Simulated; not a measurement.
The numbers below are computed, except where a source is named.
Cf94+, configuration [He] 2s2.

Level of theory: scalar-relativistic Kohn-Sham, LB94 model potential, spin-polarised, spherical densities, finite nucleus; Fermi nuclear charge, rms radius 5.84 fm (estimated from 0.836 A^(1/3) + 0.57 fm) (a radial shooting solver on a logarithmic mesh with Libxc functionals).

Energy parts (eV):
part                  energy
kinetic            531772.91
electron-nucleus  -918448.26
Hartree              8063.52
(The LB94 potential has no energy functional, so no total or exchange-correlation energy is given.)

Orbitals (lengths in bohr, moments of r in powers of bohr; <r^-3> diverges for s and p1/2; r(90%) holds 90 % of the orbital's charge):
\begin{tabular}{lrrrrr}
orbital & occ. & eigenvalue (eV) & r(90%) & <r^4> & <r^-3> \\ \hline
1s & 2 & -149733.8 & 0.0230 & 1.356e-07 & - \\
2s & 2 & -38064.35 & 0.0785 & 0.00001577 & - \\
2p & 0 & -33286.25 & 0.0767 & 0.00001435 & 69300 \\
3s & 0 & -16105.93 & 0.175 & 0.0003947 & - \\
\end{tabular}

The highest occupied level is 2s at -38064 eV. The density falls to 0.001 e/bohr^3 at r = 0.21 bohr.

The calculation behind this took 0.09 s of wall time on one thread (processor not recorded).
